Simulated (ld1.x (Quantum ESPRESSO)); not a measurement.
**LDA (PZ) TM semilocal dataset for Pa (Z = 91), scalar-relativistic all-electron reference.**

| Property | Result |
| --- | --- |
| Element | Pa (Z = 91) |
| Generator | ld1.x (Quantum ESPRESSO) 7.5 |
| Type | norm-conserving Troullier–Martins (semilocal form) |
| Functional | LDA (PZ) |
| Relativity | scalar-relativistic |
| Frozen core | [Xe] 4f14 5d10 6s2 |
| Valence charge | 11 |
| Reference configuration | 5f2 6p6 6d1 7s2 7p0 |
| Partial waves | 7s (bound): rc 3.70 bohr; 6p (bound): rc 2.85 bohr; 5f (bound): rc 1.15 bohr; 6d (bound): rc 4.20 bohr |
| Local potential | the d channel |
| Core correction | a·sin(br)/r model core inside 1.05 bohr |

All-electron outer shells of the reference configuration (LDA (PZ), scalar-relativistic, ld1.x):

```tsv
shell	level (eV)	outermost node (bohr)	outermost maximum (bohr)
5d	-93.14	0.43	0.82
6s	-45.90	0.80	1.39
6p	-22.53	0.91	1.65
7s	-4.33	1.79	3.54
6d	-2.51	1.10	2.49
5f	-2.50	0.45	1.11
7p	-1.24	2.27	5.02
```

Results:

- Cutoffs needed: 120 Ry and 160 Ry (the cutoffs (Ry, on a coarse ladder) from which the occupation-weighted sum of valence levels, in a spherical-Bessel basis at the reference potential, stays within 10 and 1 mRy of its value at 400 Ry)
- Ghost test: no extra level below or beside the all-electron valence levels (s, p, f, d tested); the semilocal form is local in each channel, so this says nothing of the separable form that plane-wave codes build from it (spherical-Bessel basis up to 400 Ry, 20 bohr box)
- Largest excitation error: -172 meV (all-electron minus pseudo) for 5f3 6p6 6d0 7s1 7p0, out of 7 test configurations

Generation and tests took about 3.3 s on one core of a shared server CPU.
